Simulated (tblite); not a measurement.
Parent: `[CH2:1]=[CH:2][C:3]1=[C:4]([CH3:5])[P:6]1[CH:7]([CH3:8])[CH3:9]` with C1–C2–C3–C4 178°, C4–P6–C7–C8 -35°, C8H13P.

Computed geometry: GFN2-xTB, gas phase. One conformer each, not checked by frequencies here.

```
coordinate of the parent    value
                   C1=C2  1.330 Å
                   C2–C3  1.423 Å
                   C3=C4  1.322 Å
                   C4–C5  1.470 Å
                   C4–P6  1.837 Å
                   P6–C7  1.905 Å
                   C7–C8  1.521 Å
                   C7–C9  1.527 Å
                   C3–P6  1.842 Å
                C1–C2–C3   123.0°
                C2–C3–C4   147.1°
                C2–C3–P6   144.1°
                C4–C3–P6    68.7°
                C3–C4–C5   145.8°
                C3–C4–P6    69.2°
                C5–C4–P6   145.0°
                C4–P6–C7   102.3°
                C3–P6–C4    42.1°
                C3–P6–C7   103.1°
                P6–C7–C8   114.6°
                P6–C7–C9   108.3°
                C8–C7–C9   111.5°
```

Q: How does the shared frame change in `[CH2:1]=[CH:2][C:3]1=[C:4]([CH3:5])[P:6]1[C:7]([F:8])([F:9])[F:10]` with C1–C2–C3–C4 174°, C6H6F3P? Atoms pair as C1 = C1, C2 = C2, C3 = C3, C4 = C4, C5 = C5, P6 = P6, C7 = C7 (parent first).

A: 
| parent | relative | value in the relative | change |
| --- | --- | --- | --- |
| C1=C2 | C1=C2 | 1.329 Å | -0.001 |
| C2–C3 | C2–C3 | 1.423 Å | 0.000 |
| C3=C4 | C3=C4 | 1.319 Å | -0.003 |
| C4–C5 | C4–C5 | 1.464 Å | -0.006 |
| C4–P6 | C4–P6 | 1.837 Å | 0.000 |
| P6–C7 | P6–C7 | 1.927 Å | +0.022 |
| C3–P6 | C3–P6 | 1.838 Å | -0.004 |
| C1–C2–C3 | C1–C2–C3 | 122.5° | -0.5 |
| C2–C3–C4 | C2–C3–C4 | 149.9° | +2.8 |
| C2–C3–P6 | C2–C3–P6 | 141.1° | -3.0 |
| C4–C3–P6 | C4–C3–P6 | 68.9° | +0.2 |
| C3–C4–C5 | C3–C4–C5 | 149.1° | +3.3 |
| C3–C4–P6 | C3–C4–P6 | 69.0° | -0.2 |
| C5–C4–P6 | C5–C4–P6 | 141.9° | -3.1 |
| C4–P6–C7 | C4–P6–C7 | 97.9° | -4.4 |
| C3–P6–C4 | C3–P6–C4 | 42.1° | 0.0 |
| C3–P6–C7 | C3–P6–C7 | 97.9° | -5.2 |

Of the parent's bonds, P6–C7 changes most (+0.022 Å). Bonds of the relative outside the shared frame: C7–F8 1.345, C7–F9 1.344, C7–F10 1.343 Å. Point group C1 → C1.

Q: How does the shared frame change in `[CH2:1]=[CH:2][C:3]1=[C:4]([CH3:5])[P:6]1[CH2:7][OH:8]` with C1–C2–C3–C4 -178°, C4–P6–C7–O8 -103°, P6–C7–O8–H 55°, C6H9OP? Atoms pair as C1 = C1, C2 = C2, C3 = C3, C4 = C4, C5 = C5, P6 = P6, C7 = C7 (parent first).

A: 
```json
{"parent": "C1=C2", "relative": "C1=C2", "value in the relative": "1.330 Å", "change": "0.000"}
{"parent": "C2–C3", "relative": "C2–C3", "value in the relative": "1.422 Å", "change": "-0.001"}
{"parent": "C3=C4", "relative": "C3=C4", "value in the relative": "1.318 Å", "change": "-0.004"}
{"parent": "C4–C5", "relative": "C4–C5", "value in the relative": "1.469 Å", "change": "-0.001"}
{"parent": "C4–P6", "relative": "C4–P6", "value in the relative": "1.846 Å", "change": "+0.009"}
{"parent": "P6–C7", "relative": "P6–C7", "value in the relative": "1.897 Å", "change": "-0.008"}
{"parent": "C3–P6", "relative": "C3–P6", "value in the relative": "1.845 Å", "change": "+0.003"}
{"parent": "C1–C2–C3", "relative": "C1–C2–C3", "value in the relative": "122.6°", "change": "-0.4"}
{"parent": "C2–C3–C4", "relative": "C2–C3–C4", "value in the relative": "148.4°", "change": "+1.3"}
{"parent": "C2–C3–P6", "relative": "C2–C3–P6", "value in the relative": "142.4°", "change": "-1.7"}
{"parent": "C4–C3–P6", "relative": "C4–C3–P6", "value in the relative": "69.1°", "change": "+0.4"}
{"parent": "C3–C4–C5", "relative": "C3–C4–C5", "value in the relative": "147.1°", "change": "+1.3"}
{"parent": "C3–C4–P6", "relative": "C3–C4–P6", "value in the relative": "69.0°", "change": "-0.2"}
{"parent": "C5–C4–P6", "relative": "C5–C4–P6", "value in the relative": "143.9°", "change": "-1.1"}
{"parent": "C4–P6–C7", "relative": "C4–P6–C7", "value in the relative": "99.7°", "change": "-2.6"}
{"parent": "C3–P6–C4", "relative": "C3–P6–C4", "value in the relative": "41.9°", "change": "-0.2"}
{"parent": "C3–P6–C7", "relative": "C3–P6–C7", "value in the relative": "99.9°", "change": "-3.2"}
```

Of the parent's bonds, C4–P6 and P6–C7 change most and about equally (-0.008 to +0.009 Å). Bonds of the relative outside the shared frame: C7–O8 1.406 Å. Point group C1 → C1.

Q: How does the shared frame change in `[CH3:1][C:2]1=[CH:3][P:4]1[CH:5]([CH3:6])[CH3:7]` with C3–P4–C5–C6 79°, C6H11P? Atoms pair as C3 = C3, C4 = C2, C5 = C1, P6 = P4, C7 = C5, C8 = C7, C9 = C6 (parent first).

A: 
```json
{"parent": "C3=C4", "relative": "C3=C2", "value in the relative": "1.309 Å", "change": "-0.013"}
{"parent": "C4–C5", "relative": "C2–C1", "value in the relative": "1.470 Å", "change": "0.000"}
{"parent": "C4–P6", "relative": "C2–P4", "value in the relative": "1.844 Å", "change": "+0.007"}
{"parent": "P6–C7", "relative": "P4–C5", "value in the relative": "1.907 Å", "change": "+0.002"}
{"parent": "C7–C8", "relative": "C5–C7", "value in the relative": "1.524 Å", "change": "+0.003"}
{"parent": "C7–C9", "relative": "C5–C6", "value in the relative": "1.523 Å", "change": "-0.004"}
{"parent": "C3–P6", "relative": "C3–P4", "value in the relative": "1.836 Å", "change": "-0.006"}
{"parent": "C4–C3–P6", "relative": "C2–C3–P4", "value in the relative": "69.5°", "change": "+0.8"}
{"parent": "C3–C4–C5", "relative": "C3–C2–C1", "value in the relative": "146.6°", "change": "+0.8"}
{"parent": "C3–C4–P6", "relative": "C3–C2–P4", "value in the relative": "68.8°", "change": "-0.4"}
{"parent": "C5–C4–P6", "relative": "C1–C2–P4", "value in the relative": "144.4°", "change": "-0.6"}
{"parent": "C4–P6–C7", "relative": "C2–P4–C5", "value in the relative": "102.2°", "change": "-0.1"}
{"parent": "C3–P6–C4", "relative": "C3–P4–C2", "value in the relative": "41.7°", "change": "-0.4"}
{"parent": "C3–P6–C7", "relative": "C3–P4–C5", "value in the relative": "101.7°", "change": "-1.4"}
{"parent": "P6–C7–C8", "relative": "P4–C5–C7", "value in the relative": "110.7°", "change": "-3.9"}
{"parent": "P6–C7–C9", "relative": "P4–C5–C6", "value in the relative": "112.4°", "change": "+4.1"}
{"parent": "C8–C7–C9", "relative": "C7–C5–C6", "value in the relative": "111.4°", "change": "-0.1"}
```

Of the parent's bonds, C3–C4 changes most (-0.013 Å). Point group C1 → C1.

Q: How does the shared frame change in `[CH2:1]=[CH:2][C:3]1=[C:4]([CH3:5])[P:6]1[C:7]([F:8])=[C:9]([F:10])[F:11]` with C1–C2–C3–C4 176°, C4–P6–C7–F8 -18°, C7H6F3P? Atoms pair as C1 = C1, C2 = C2, C3 = C3, C4 = C4, C5 = C5, P6 = P6, C7 = C7, C9 = C9 (parent first).

A: 
| parent | relative | value in the relative | change |
| --- | --- | --- | --- |
| C1=C2 | C1=C2 | 1.329 Å | -0.001 |
| C2–C3 | C2–C3 | 1.423 Å | 0.000 |
| C3=C4 | C3=C4 | 1.317 Å | -0.005 |
| C4–C5 | C4–C5 | 1.465 Å | -0.005 |
| C4–P6 | C4–P6 | 1.844 Å | +0.007 |
| P6–C7 | P6–C7 | 1.860 Å | -0.045 |
| C7–C9 | C7=C9 | 1.328 Å | -0.199 |
| C3–P6 | C3–P6 | 1.845 Å | +0.003 |
| C1–C2–C3 | C1–C2–C3 | 122.7° | -0.3 |
| C2–C3–C4 | C2–C3–C4 | 149.5° | +2.4 |
| C2–C3–P6 | C2–C3–P6 | 141.4° | -2.7 |
| C4–C3–P6 | C4–C3–P6 | 69.0° | +0.3 |
| C3–C4–C5 | C3–C4–C5 | 148.8° | +3.0 |
| C3–C4–P6 | C3–C4–P6 | 69.1° | -0.1 |
| C5–C4–P6 | C5–C4–P6 | 142.1° | -2.9 |
| C4–P6–C7 | C4–P6–C7 | 97.9° | -4.4 |
| C3–P6–C4 | C3–P6–C4 | 41.8° | -0.3 |
| C3–P6–C7 | C3–P6–C7 | 98.1° | -5.0 |
| P6–C7–C9 | P6–C7–C9 | 122.4° | +14.1 |

Of the parent's bonds, C7–C9 changes most (-0.199 Å). Bonds of the relative outside the shared frame: C7–F8 1.349, C9–F10 1.329, C9–F11 1.327 Å. Point group C1 → C1.

Time and hardware: 3 of the runs behind this (GFN2-xTB geometry optimisation; inputs of 16 to 18 atoms) took 0.57 to 0.81 s of wall time each, on one thread of various Arm Neoverse and Intel Xeon processors. The hosts were shared, so the times are rough.
